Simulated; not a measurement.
`BC(C)C=O` + dimethylamine → `BN(C)C` + `CCC=O` at 298.15 K and 1 bar (ligand exchange at a B–C bond).

Program: an electronic-structure code. Geometries: PBE0-D4/def2-TZVP. ΔE: electronic, gas phase. CCSD(T)/CBS adds triple-zeta CCSD(T) − MP2 to the extrapolated MP2 energy (def2 sets, frozen cores). One conformer a species, not always the lowest.

```tsv
species	CCSD(T)/CBS energy (Eh)	H − E (kJ/mol)	S (J/(mol·K))
`BC(C)C=O`	-218.30057	269.7	310.7
`CNC`	-135.00321	256.9	271.4
`BN(C)C`	-160.43703	291.9	289.5
`CCC=O`	-192.92825	237.6	296.7
```

H − E and S are ideal-gas, rigid-rotor, harmonic terms from PBE0-D4/def2-TZVP, for one conformer and one mirror image of each species. 1 Eh = 2625.50 kJ/mol, R = 8.31446 J/(mol·K).

Task: By hand: ΔE, ΔH, ΔS and ΔG.

Result: ΔE = (-160.43703) + (-192.92825) − (-218.30057) − (-135.00321) = -0.06150 Eh = -161.5 kJ/mol. Δ(H − E) = 291.9 + 237.6 − 269.7 − 256.9 = 2.9, so ΔH = -158.6 kJ/mol. ΔS = 289.5 + 296.7 − 310.7 − 271.4 = 4.1 J/(mol·K). ΔG = -158.6 − 298.15 × (4.1)/1000 = -159.8 kJ/mol.

Task: By hand: the equilibrium constant, and the temperature at which ΔG would vanish if ΔH and ΔS stayed fixed.

Result: log₁₀ K = −ΔG/(RT ln 10) = 28.0. ΔH and −TΔS have one sign here, so there is no such temperature. One of them is within its doubt of zero, so this could turn.

The number of gas molecules stays the same, so ΔS is small and ΔH decides. A doubt of 5 kJ/mol in ΔE shifts log₁₀ K by 0.9 here. Other conformers and mirror images would add mixing entropy, several J/(mol·K) or more a flexible species. These are equilibria of isolated gas molecules and say nothing of rates. Largest T1 diagnostic: 0.014 (customary marks: 0.02 for closed shells, 0.045 for open ones).

Wall times of runs on species here (10 to 12 atoms): PBE0-D4/def2-TZVP relaxation (4 runs), 11 to 36 s each; PBE0-D4/def2-TZVP vibrational analysis (4 runs), 49 s to 5 min each. They ran on 2 to 4 threads of Arm Neoverse V1 or Arm Neoverse V2 (where recorded). Some hosts were shared, and the program was a development build.
